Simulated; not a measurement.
Values are calculated unless marked as measured or tabulated.
All-electron atom: La III in [Xe] 5d1. Level of theory: scalar-relativistic Kohn-Sham, SCAN, spin-polarised, spherical densities, finite nucleus; open shells are filled with parallel spins first (spin-orbit coupling, left out, can overturn this in heavy ions); meta-GGA in the generalised Kohn-Sham scheme; Fermi nuclear charge, rms radius 4.855 fm (a radial shooting solver on a logarithmic mesh with Libxc functionals).

Local quantities along the radius. ELF = 1/(1 + alpha^2) is the electron localisation function; alpha = (tau - tau_W)/tau_unif compares the Pauli kinetic energy density with that of the uniform gas (summed over spins); r v_xc is r times the local exchange-correlation potential of spin up (hartree bohr, multiplicative part alone); -r V(r) is the screened charge that the Kohn-Sham potential of spin up presents (atomic units); s = |grad rho|/(2 (3 pi^2)^(1/3) rho^(4/3)) is the reduced gradient. tau is taken from the large components.

r (bohr)    ELF    alpha    r v_xc  -r V(r)       s
0.001013  0.999  0.02384   -0.1089    56.74  0.8010
0.001362  0.999  0.02416   -0.1275    56.64  0.6985
0.001817  0.999  0.02520   -0.1517    56.50  0.6266
0.002443  0.999  0.02729   -0.1842    56.31  0.5757
0.003258  0.999  0.03080   -0.2242    56.06  0.5448
0.00438   0.999  0.03687   -0.2749    55.73  0.5299
0.005842  0.998  0.04702   -0.3338    55.29  0.5311
0.007854  0.996  0.06595   -0.4033    54.70  0.5489
0.01048   0.990   0.1022   -0.4783    53.95  0.5841
0.01408   0.968   0.1833   -0.5645    52.98  0.6392
0.01878   0.879   0.3708   -0.6864    51.81  0.7014
0.02505   0.612   0.7965  -0.09424    49.64  0.7208
0.03368   0.343    1.385   -0.6828    48.23  0.5778
0.04493   0.387    1.258   -0.6119    45.77  0.3406
0.0604    0.651   0.7316    -1.048    43.26  0.2899
0.08056   0.747   0.5822    -1.133    40.02  0.4016
0.1083    0.534   0.9338   -0.8011    35.89  0.5090
0.1445    0.331    1.423    -1.079    32.11  0.3438
0.1942    0.600   0.8169    -1.560    28.06  0.2238
0.2591    0.760   0.5621    -1.521    23.65  0.4261
0.3483    0.403    1.217    -1.960    19.98  0.6889
0.4645    0.266    1.659    -1.204    15.39  0.2484
0.6245    0.753   0.5729    -1.560    11.94  0.2963
0.833     0.634   0.7599    -1.139    8.551  0.6290
1.12      0.260    1.687    -1.098    6.331  0.6607
1.494     0.588   0.8376    -1.923    5.563  0.4629
2.008     0.771   0.5447    -1.266    3.857  0.8119
2.679     0.438    1.133    -1.479    3.631   1.525
3.601     0.065    3.778   -0.5215    2.549   2.921
4.803     0.008    10.86   -0.3349    2.338   5.760
6.458     0.001    44.00   -0.1562    2.156   15.85
8.613     0.000    370.6  -0.04114    2.041   63.31

On this mesh the ELF has minima near r = 0.039, 0.14, 0.40, 1.1 bohr, which separate the shells, and maxima near 0.081 (0.75), 0.26 (0.76), 0.72 (0.76), 2.0 (0.77).

The calculation behind this took 0.34 s of wall time on one thread (processor not recorded).
